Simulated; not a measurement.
Reactions of C3H11InN2, SMILES `C[CH](C)[In]([NH2])[NH2]`.

Calculated with an electronic-structure code (gas phase, PBE0-D4/def2-TZVP geometries, no zero-point term in ΔE). CCSD(T)/CBS adds triple-zeta CCSD(T) − MP2 to the extrapolated MP2 energy (def2 sets, frozen cores). This one scheme is used for every species, atoms too. Functionals use def2-TZVPP. No spin–orbit coupling; open shells (•) take unrestricted orbitals. Spin–orbit coupling would lower the free atoms: a little for C; strongly for In. Elements past krypton have def2 core potentials. Bonds to Br, Ga, Ge, In are less sure, by a few kJ/mol each and by 10 to 20 or more in all where they break to atoms, as the def2 sets lack core-valence functions. Scalar relativity is left out up to krypton. Each species was taken in one conformer, which may not be the lowest.

| reaction | CCSD(T)/CBS(def2) (kJ/mol) |
| --- | --- |
| `C[CH](C)[In]([NH2])[NH2]` + CH₃OH → `C[O][In]([NH2])[NH2]` + `CCC` | -52 |
| `C[CH](C)[In]([NH2])[NH2]` + HBr → `[NH2][In]([NH2])[Br]` + `CCC` | -172 |
| `C[CH](C)[In]([NH2])[NH2]` + H₂O → `[NH2][In]([NH2])[OH]` + `CCC` | ? |
| `C[CH](C)[In]([NH2])[NH2]` → `[NH2][InH][NH2]` + `C=CC` | 106 |
| `C[CH](C)[In]([NH2])[NH2]` + HCl → `[NH2][In]([NH2])[Cl]` + `CCC` | -152 |
| `C[CH](C)[In]([NH2])[NH2]` + H₂ → `[NH2][InH][NH2]` + `CCC` | -49 |
| `C[CH](C)[In]([NH2])[NH2]` → 3 C• + 11 H• + In• + 2 N• | ? |
| `C[CH](C)[In]([NH2])[NH2]` + `[OH][GaH][F]` → `CC(C)[O][GaH][F]` + `[NH2][InH][NH2]` | 33 |
| `C[CH](C)[In]([NH2])[NH2]` + `CC` → `C[CH2][In]([NH2])[CH](C)C` + NH₃ | ? |
| `C[CH](C)[In]([NH2])[NH2]` + `C[N](C)[GeH]` → `C[N](C)[In]([NH2])[NH2]` + `C[CH](C)[GeH]` | 85 |

Question: Fill in the missing values. (An estimate is asked.)

Answer: The calculation gave: `C[CH](C)[In]([NH2])[NH2]` + H₂O → `[NH2][In]([NH2])[OH]` + `CCC`: -54.3 kJ/mol; `C[CH](C)[In]([NH2])[NH2]` → 3 C• + 11 H• + In• + 2 N•: +6020.8 kJ/mol; `C[CH](C)[In]([NH2])[NH2]` + `CC` → `C[CH2][In]([NH2])[CH](C)C` + NH₃: +38.7 kJ/mol.

Largest T1 diagnostic: 0.016, for `C[N](C)[GeH]`.

Wall times of runs on species here (2 to 21 atoms): PBE0-D4/def2-TZVPP single point (21 runs), 0.05 to 16 s each on 2 to 4 threads, plus one NVIDIA H100 GPU for 4 of the runs; PBE0-D4/def2-TZVP vibrational analysis (18 runs), 0.15 s to 7.2 min each on 2 to 4 threads, plus one NVIDIA H100 GPU for one of the runs. They ran on various AMD EPYC and Arm Neoverse processors (where recorded). Some hosts and some GPUs were shared, and the program was a development build.
